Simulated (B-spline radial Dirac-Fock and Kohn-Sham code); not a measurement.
## Compton profile of Rf⁶⁶⁺

System: Rf⁶⁶⁺ in the configuration [Kr] 4d2 (predicted ground configuration).

The computed values come from an atomic code on a B-spline grid: the impulse approximation on relativistic Hartree-Fock (Dirac-Fock) wave functions, averaged over the configuration. pz is in atomic units of momentum; subshell profiles are per electron, for a selection of subshells; open shells are spread over both j values by their weights.

```
 pz   J total   J 2p3/2   J 3s1/2   J 4p1/2   J 4d5/2
  0     1.187    0.0132    0.0473    0.0516    0.0419
0.6     1.185    0.0132    0.0471    0.0516    0.0419
0.8     1.183    0.0132    0.0469    0.0515    0.0419
  1     1.180    0.0132    0.0468    0.0515    0.0419
1.2     1.177    0.0132    0.0465    0.0515    0.0419
1.4     1.173    0.0132    0.0463    0.0515    0.0419
1.6     1.168    0.0132    0.0460    0.0514    0.0419
1.8     1.163    0.0132    0.0456    0.0514    0.0419
  2     1.157    0.0132    0.0452    0.0513    0.0419
2.5     1.139    0.0132    0.0441    0.0509    0.0419
  3     1.118    0.0132    0.0428    0.0502    0.0418
  4     1.063    0.0132    0.0397    0.0479    0.0415
  5    0.9959    0.0132    0.0360    0.0439    0.0406
  7    0.8414    0.0131    0.0278    0.0321    0.0361
 10    0.6367    0.0130    0.0164    0.0142    0.0227
 15    0.4368    0.0124   0.00594   0.00493   0.00554
 20    0.3011    0.0113   0.00377   0.00447   0.00279
 30    0.1397   0.00804   0.00314   0.00106   0.00195
 40   0.07323   0.00490   0.00137  0.000301  0.000691
 60   0.02598   0.00150  0.000161  0.000237  6.84e-05
100  0.006683  0.000150  0.000101  5.42e-05  1.57e-06
```

J(0) = 1.187. The 4p3/2 subshell gives the largest part, 19 %.

Mean momentum ⟨p⟩ by subshell (a.u.): 1s1/2 145, 2s1/2 51.2, 2p1/2 65.6, 2p3/2 47.9, 3s1/2 25.1, 3p1/2 29.7, 3p3/2 24.6, 3d3/2 29.2, 3d5/2 27.9, 4s1/2 15.1, 4p1/2 17.0, 4p3/2 15.0, 4d3/2 17.1, 4d5/2 16.6.
